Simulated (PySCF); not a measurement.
Species: [W(OH)(CO)5]-, C5HO6W (charge -1 and singlet state).
Bonds: W1–O2, W1–C4, W1–C6, W1–C8, W1–C10, W1–C12, C4–O5, C6–O7, C8–O9, C10–O11, C12–O13. Hydrogens: H3 on O2.

Theory: PBE0-D3(BJ)/def2-SVP geometry optimisation, gas phase, def2 core potentials past Kr in PySCF 2.14.0.

Question: How far are the bound atoms from W1?

Answer: 6 atoms: C4 1.996 Å, C8 2.054 Å, C10 2.056 Å, C12 2.062 Å, C6 2.063 Å, O2 2.133 Å. The nearest atom not counted as bound is H3, at 2.61 Å.

Question: List the angles at W1.

Answer: 
| angle | degrees | distance of the outer atoms (Å) |
| --- | --- | --- |
| O2–W1–C4 | 178.4 | 4.13 |
| C6–W1–C8 | 175.1 | 4.11 |
| C10–W1–C12 | 174.7 | 4.11 |
| O2–W1–C8 | 93.7 | 3.06 |
| O2–W1–C10 | 93.7 | 3.06 |
| O2–W1–C12 | 91.5 | 3.01 |
| O2–W1–C6 | 91.1 | 3.00 |
| C8–W1–C10 | 90.8 | 2.93 |
| C8–W1–C12 | 89.9 | 2.91 |
| C6–W1–C10 | 89.9 | 2.91 |
| C6–W1–C12 | 88.9 | 2.89 |
| C4–W1–C6 | 87.7 | 2.81 |
| C4–W1–C12 | 87.5 | 2.81 |
| C4–W1–C8 | 87.5 | 2.80 |
| C4–W1–C10 | 87.3 | 2.80 |

Question: What is the shape at W1?

Answer: Octahedral: the three widest angles are 178.4°, 175.1° and 174.7°, the others run from 87.3° to 93.7°. The W–C distances aren't all alike: 1.996 to 2.063 Å.

Question: What are the other bond lengths?

Answer: C4–O5 1.168 Å; C6–O7 and 3 like bonds 1.154 Å. (A selection.)

Question: Give some angles away from the centre.

Answer: W1–C4–O5 179.3°, W1–C6–O7 175.1°.

Point group: near Cs, missed by 0.09 Å at most; the miss may be what the optimiser left on a soft mode. Charge -1, singlet. The geometry's basis has no diffuse functions, a weakness for an anion. Whether it is a minimum is left open (no frequencies).

Time and hardware: the PBE0-D3(BJ)/def2-SVP geometry optimisation behind this (13 atoms in its input) took 5.9 min of wall time on one thread of Arm Neoverse V1, with a peak memory of 0.86 GiB. The host was shared with other jobs.
